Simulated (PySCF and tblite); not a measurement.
Results of a calculation; reference values are marked as such.
C₄H₆Br₂, numbered as in [CH3:1]/[C:2]([Br:3])=[C:4](/[CH3:5])[Br:6].

First level. Conformers came from 45 starts (ETKDG and KDG, MMFF94s, GFN2-xTB); geometries are GFN2-xTB. Free energies are PBE0-D3(BJ)/pcSseg-1 single points with GFN2-xTB rigid-rotor and vibrational terms (modes under about 100 cm⁻¹ blended into free rotors). Symmetry numbers and mirror images are counted. Conformers within 2.5 kcal/mol (GFN2-xTB free energy) were kept, 6 at most. GIAO shieldings: PBE0/pcSseg-1. Shifts are against TMS (¹H), TMS (¹³C) at the same level. (PySCF 2.14, tblite 0.8.)

It gives, at 298.15 K, with 1 conformer (largest weight 100 %): ¹H: 2.55 (H1/H5, 6H) ppm. ¹³C: 139.8 (C2/C4), 29.9 (C1/C5) ppm.

Second level: GFN2-xTB geometries, energies CAM-B3LYP-D3(BJ)/pcSseg-1 (IEF-PCM, cyclohexane), shieldings CAM-B3LYP/pcSseg-1 (IEF-PCM, cyclohexane), on up to 6 of the same conformers.

(1) How do the averaged shifts change?

Spin–orbit effects of the heavy atoms on shieldings are missing. At a carbon that bears Br the missing effect is some 10 ppm, beside I tens of ppm. Shifts are unscaled: against experiment ¹³C can be off by 15 ppm or more and ¹H by 0.8 ppm.

Results:

(1) 
```
signal  first  second  change (ppm)
 H1/H5   2.55    2.50         -0.05
 C1/C5   29.9    29.7          -0.2
 C2/C4  139.8   143.8           4.0
```

Timing: of two timed runs behind this (inputs of 12 atoms), the shorter needed 23 s of wall time and the longer 36 s, on one thread of Intel Xeon 6975P-C. The hosts were shared, so the times are rough.
